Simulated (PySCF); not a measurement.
## A series of tetrahedral complexes of Different ions with NCS ligands

All values are computed with PySCF: state-averaged CASSCF of the d shell with SC-NEVPT2, spin-free X2C, triple-zeta basis on the metal and double-zeta on the ligands, mean-field spin-orbit coupling; DFT geometries.

```csv
complex,point group,M–L / Å,L–M–L / °,solvent
[Fe(NCS)4]-,C3v,1.91,109,dichloromethane
[Co(NCS)4]2-,C1,1.97,109,water
[V(NCS)4]-,C3v,1.91,109,dichloromethane
[Fe(NCS)4]2-,C1,2.00,106–112,water
[Mn(NCS)4]2-,C1,2.06,109,water
```

Problem. Rank by the spin-orbit constant ζ, lowest first.
A. [Fe(NCS)4]-
B. [Fe(NCS)4]2-
C. [Co(NCS)4]2-
D. [Mn(NCS)4]2-
E. [V(NCS)4]-

Solution. E (174 cm⁻¹), D (302 cm⁻¹), B (395 cm⁻¹), A (422 cm⁻¹), C (507 cm⁻¹).

Problem. What are the ground states and moments?

Solution. 
```csv
complex,shell,ground state (NEVPT2),total orbital splitting (CASSCF fit) / cm⁻¹,μeff(300 K) / μB
[Fe(NCS)4]-,d5,6A1,6214,5.92
[Co(NCS)4]2-,d7,4A2-like,4174,4.43
[V(NCS)4]-,d2,3A2,8148,2.81
[Fe(NCS)4]2-,d6,5E-like,4693,5.15
[Mn(NCS)4]2-,d5,6A1-like,4200,5.92
```

In [Fe(NCS)4]2- the next state lies within 300 cm⁻¹ of the lowest, inside the method's error, so which of them is lowest is undecided.

In [Fe(NCS)4]-, [Co(NCS)4]2-, [V(NCS)4]-, [Fe(NCS)4]2-, [Mn(NCS)4]2- the symmetry is lower than cubic, so the total splitting isn't 10Dq alone: it holds the effect of the lower symmetry too.

Cost: 5 timed runs behind this (inputs of 13 atoms) needed 37 to 59 s of wall time each (median 49 s), on one thread of Arm Neoverse V1 or Arm Neoverse V2. The hosts were shared with other jobs, which can slow a run.
